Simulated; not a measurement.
Calculation: the program with frozen-core CCSD(T)/cc-pVTZ // PBE0-D3(BJ)/def2-TZVP. The geometry is that of the parent before the electron was removed.

Input:
```yaml
crystal:
  periodic: [false, false, false]
  atoms:
    - { symbol: C, position_ang: [-1.445412, -0.484486, -0.372983] }
    - { symbol: C, position_ang: [-0.349612, 0.181166, -0.156447] }
    - { symbol: C, position_ang: [0.750337, 0.837624, 0.063561] }
    - { symbol: S, position_ang: [2.253105, 0.18701, 0.707088] }
    - { symbol: H, position_ang: [-1.637288, -0.962834, -1.329373] }
    - { symbol: H, position_ang: [-2.209552, -0.581174, 0.393207] }
    - { symbol: H, position_ang: [0.813401, 1.900088, -0.150903] }
    - { symbol: H, position_ang: [1.82502, -1.077394, 0.845849] }
basis:
  gaussian: { orbitals: cc-pVTZ }
correlation:
  method: ccsd_t
total_charge: 1
magnetization:
  spin_polarized: true
  initial_magnetization: 1
```

Output:

```
WARN dft: RAYON_NUM_THREADS=2 ignored (pool sized by the plan → 2); use --threads N
Functional definition: HF
1024 factors; integrals over basis functions are off by at most 1.1e-3 eV
mean field evaluation 1: about -13959.6859 eV, gradient 2.6e1 eV
mean field evaluation 2: about -13959.6936 eV, gradient 2.6e1 eV
mean field evaluation 4: about -13963.8451 eV, gradient 3.6e0 eV
mean field evaluation 8: about -13964.0069 eV, gradient 3.4e-1 eV
mean field evaluation 16: about -13964.0376 eV, gradient 3.7e-2 eV
mean field evaluation 32: about -13964.0233 eV, gradient 2.2e-1 eV
mean field evaluation 64: about -13964.0332 eV, gradient 2.0e-1 eV
mean field evaluation 96: about -13961.5963 eV, gradient 7.1e0 eV
mean field evaluation 128: about -13962.9802 eV, gradient 5.6e-2 eV
mean field evaluation 160: about -13960.1799 eV, gradient 1.7e-3 eV
mean field evaluation 192: about -13962.9707 eV, gradient 3.4e-1 eV
mean field evaluation 224: about -13962.5220 eV, gradient 5.2e0 eV
mean field evaluation 256: about -13959.2471 eV, gradient 4.2e-1 eV
mean field -13964.03772302 eV, -513.1689211562 hartree, gradient 6.0e-6 eV, S^2 0.919985; 10 other end points of the search recorded, 0 dependent functions left out
determinant -13964.03772302 eV, -513.1689211562 hartree, with singles and doubles -13981.87808001 eV, -513.8245421829 hartree
determinant -13962.98077916 eV, -513.1300791858 hartree, with singles and doubles -13980.44927637 eV, -513.7720346176 hartree
8 core orbitals not correlated
reference -13964.03772302 eV, -513.1689211562 hartree; 11, 10 occupied and 161, 162 virtual orbitals, 1024 factors
second order -16.35188424 eV of doubles, -0.00000000 eV of singles
cycle   1  -17.60574793 eV  change    -1.3e0 eV  update   2.7e-2
cycle   2  -17.65122201 eV  change   -4.5e-2 eV  update   6.3e-3
cycle   3  -17.64875398 eV  change    2.5e-3 eV  update   3.1e-3
cycle   4  -17.65167520 eV  change   -2.9e-3 eV  update   1.7e-3
cycle   5  -17.65421664 eV  change   -2.5e-3 eV  update   9.2e-4
cycle   6  -17.65519863 eV  change   -9.8e-4 eV  update   3.8e-4
cycle   7  -17.65565062 eV  change   -4.5e-4 eV  update   1.1e-4
cycle   8  -17.65575353 eV  change   -1.0e-4 eV  update   4.7e-5
cycle   9  -17.65575712 eV  change   -3.6e-6 eV  update   2.3e-5
perturbative correction -0.90675022 eV, -0.0333224559 hartree
Total energy: -13982.60023035 eV, -513.8510807187 hartree
```

Cost: about 2.4 core-minutes (a rough figure).
